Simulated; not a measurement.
Spin states of [Sn(OH)3]+ ([OH][Sn+]([OH])[OH]). Each multiplicity (1, 3) was relaxed separately from this start (or a copy with other small noise):

```xyz
7

Sn     0.1002    -0.1316     0.1249
O      1.7257    -0.4956    -0.5958
H      2.0722    -0.0532    -1.4200
O     -0.3406    -0.9718     1.7093
H     -1.1964    -0.7709     2.0731
O     -1.2384     0.9507    -0.5526
H     -1.1227     1.4723    -1.3390
```

Charge 1. Energies are electronic, without zero-point terms. Only these multiplicities were tried. The multiplicity alone is fixed; the spatial state is the one that the search reached.

### Question
Which multiplicity is lowest with PBE0/def2-TZVP with def2 ECPs (unrestricted), and by how much?

### Answer
Singlet < triplet. The singlet lies lowest; the triplet follows 48.5 kcal/mol above it.

```
state    ΔE (kcal/mol)  <S²>  point group                                        bonding  Hessian
-------  -------------  ----  -----------  ---------------------------------------------  -------
singlet            0.0  0.00           Cs                    same bonds, trigonal planar  minimum
triplet           48.5  2.02           Cs  same bonds, pyramidal, angles summing to 276°  minimum
```

- singlet: distances Sn1–O2 1.889 Å, Sn1–O4 1.883 Å, Sn1–O6 1.898 Å; angles at Sn1 114, 117, 129°.
- triplet: distances Sn1–O2 2.041 Å, Sn1–O4 1.926 Å, Sn1–O6 2.041 Å; angles at Sn1 68, 104, 104°.

Spin–orbit coupling is left out, which matters for heavy atoms.
